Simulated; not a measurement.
Other settings, tried on Mn tetrabenzoporphyrin (C36H20MnN4).

```yaml
crystal:
  periodic: [false, false, false]
  atoms:
    - {symbol: C, position_ang: [0.697031, 6.662079, -0.002384]}
    - {symbol: C, position_ang: [-0.722188, 6.659374, -0.001573]}
    - {symbol: C, position_ang: [-1.440528, 5.461740, -0.001854]}
    - {symbol: C, position_ang: [-0.717027, 4.252080, -0.002610]}
    - {symbol: C, position_ang: [0.701568, 4.254694, -0.003253]}
    - {symbol: C, position_ang: [1.420181, 5.467315, -0.003275]}
    - {symbol: C, position_ang: [1.109005, 2.867313, -0.002927]}
    - {symbol: C, position_ang: [2.433268, 2.438131, -0.002326]}
    - {symbol: C, position_ang: [2.848009, 1.118443, -0.001277]}
    - {symbol: N, position_ang: [2.013114, 0.002964, -0.001093]}
    - {symbol: C, position_ang: [2.851727, -1.109605, -0.000080]}
    - {symbol: C, position_ang: [2.441237, -2.430624, -0.000822]}
    - {symbol: C, position_ang: [1.118032, -2.863215, -0.001836]}
    - {symbol: N, position_ang: [0.002280, -2.040855, -0.001356]}
    - {symbol: C, position_ang: [-1.110596, -2.867544, -0.001263]}
    - {symbol: C, position_ang: [-2.434928, -2.438630, 0.000590]}
    - {symbol: C, position_ang: [-2.849643, -1.118849, 0.001880]}
    - {symbol: N, position_ang: [-2.014621, -0.003539, 0.000340]}
    - {symbol: C, position_ang: [-2.852979, 1.109147, 0.001013]}
    - {symbol: C, position_ang: [-2.442590, 2.430202, -0.000506]}
    - {symbol: C, position_ang: [-1.119530, 2.863188, -0.002093]}
    - {symbol: N, position_ang: [-0.003830, 2.040700, -0.002475]}
    - {symbol: C, position_ang: [-4.248862, 0.699386, 0.003542]}
    - {symbol: C, position_ang: [-5.456085, 1.419067, 0.005297]}
    - {symbol: C, position_ang: [-6.656753, 0.696853, 0.008086]}
    - {symbol: C, position_ang: [-6.654741, -0.716973, 0.009226]}
    - {symbol: C, position_ang: [-5.452224, -1.436097, 0.007137]}
    - {symbol: C, position_ang: [-4.246824, -0.713330, 0.004338]}
    - {symbol: C, position_ang: [-0.702941, -4.254903, -0.002489]}
    - {symbol: C, position_ang: [-1.421319, -5.467604, -0.002937]}
    - {symbol: C, position_ang: [-0.698094, -6.662477, -0.003895]}
    - {symbol: C, position_ang: [0.720985, -6.659711, -0.004344]}
    - {symbol: C, position_ang: [1.439088, -5.461812, -0.003728]}
    - {symbol: C, position_ang: [0.715670, -4.252187, -0.002920]}
    - {symbol: C, position_ang: [4.247565, -0.699520, 0.001136]}
    - {symbol: C, position_ang: [5.454971, -1.419035, 0.002788]}
    - {symbol: C, position_ang: [6.655333, -0.696556, 0.003437]}
    - {symbol: C, position_ang: [6.653027, 0.717345, 0.002016]}
    - {symbol: C, position_ang: [5.450460, 1.436182, 0.000387]}
    - {symbol: C, position_ang: [4.245130, 0.713104, 0.000130]}
    - {symbol: H, position_ang: [1.232688, 7.623438, -0.002082]}
    - {symbol: H, position_ang: [-1.261407, 7.618742, -0.000819]}
    - {symbol: H, position_ang: [-2.541096, 5.469437, -0.001227]}
    - {symbol: H, position_ang: [2.520707, 5.479713, -0.003677]}
    - {symbol: H, position_ang: [3.212480, 3.211945, -0.002495]}
    - {symbol: H, position_ang: [3.222320, -3.202453, -0.000790]}
    - {symbol: H, position_ang: [-3.214045, -3.212526, 0.001262]}
    - {symbol: H, position_ang: [-3.223929, 3.201793, -0.000085]}
    - {symbol: H, position_ang: [-5.467443, 2.519648, 0.004702]}
    - {symbol: H, position_ang: [-7.616237, 1.235786, 0.009678]}
    - {symbol: H, position_ang: [-7.612716, -1.258543, 0.011373]}
    - {symbol: H, position_ang: [-5.460929, -2.536698, 0.007990]}
    - {symbol: H, position_ang: [-2.521832, -5.480949, -0.002576]}
    - {symbol: H, position_ang: [-1.234823, -7.623254, -0.004572]}
    - {symbol: H, position_ang: [1.261370, -7.618436, -0.005315]}
    - {symbol: H, position_ang: [2.539665, -5.470078, -0.004108]}
    - {symbol: H, position_ang: [5.465784, -2.519614, 0.003927]}
    - {symbol: H, position_ang: [7.615109, -1.234972, 0.004681]}
    - {symbol: H, position_ang: [7.611147, 1.258733, 0.002626]}
    - {symbol: H, position_ang: [5.458339, 2.536777, -0.000240]}
    - {symbol: Mn, position_ang: [-0.000535, -0.000333, -0.001180]}
basis:
  gaussian: {orbitals: cc-pVTZ-DK, fitting: {mean_field: def2-universal-jkfit}}
magnetization: {spin_polarized: true, initial_magnetization: 5}
hamiltonian: {xc: {name: wB97M-V}}
scf: {omitted_lower_state_checks: [starts]}
```

```sh
$ dft run in.yaml --threads 4 --pin off --events-out ev --progress --plain --max-ram 46080MiB --backend cuda --devices 0, --max-vram 37GiB
```

Shortened log:

```
Functional definition: wB97M-V
3632 factors; integrals over basis functions are off by at most 8.9e-1 eV
3632 factors; integrals over basis functions are off by at most 1.2e-6 eV
mean field evaluation 1: about -75138.8913 eV, gradient 6.7e1 eV
mean field evaluation 2: about -75150.4528 eV, gradient 5.3e1 eV
mean field evaluation 4: about -75160.3132 eV, gradient 6.5e0 eV
mean field evaluation 8: about -75160.5831 eV, gradient 5.6e-1 eV
mean field evaluation 16: about -75160.5882 eV, gradient 4.5e-3 eV
mean field evaluation 32: about -75160.5880 eV, gradient 1.2e-2 eV
mean field -75160.58827789 eV, -2762.1006735361 hartree, gradient 4.8e-6 eV, S^2 8.835408; 0 other end points of the search recorded, 0 dependent functions left out
reference -75160.58840626 eV, -2762.1006782534 hartree; 147, 142 occupied and 1401, 1406 virtual orbitals, 3632 factors
Total energy: -75160.58840626 eV, -2762.1006782534 hartree
Relativity: scalar
Checks for a lower state left out: starts
```

It took 5.9 min on 4 threads of AMD EPYC 7R13 on a shared host and a share (37 GiB) of an NVIDIA H100 80GB HBM3, peak host memory 4.1 GiB.

DK, ANO-RCC and x2c sets are all-electron and run with scalar relativity unless a key says otherwise.
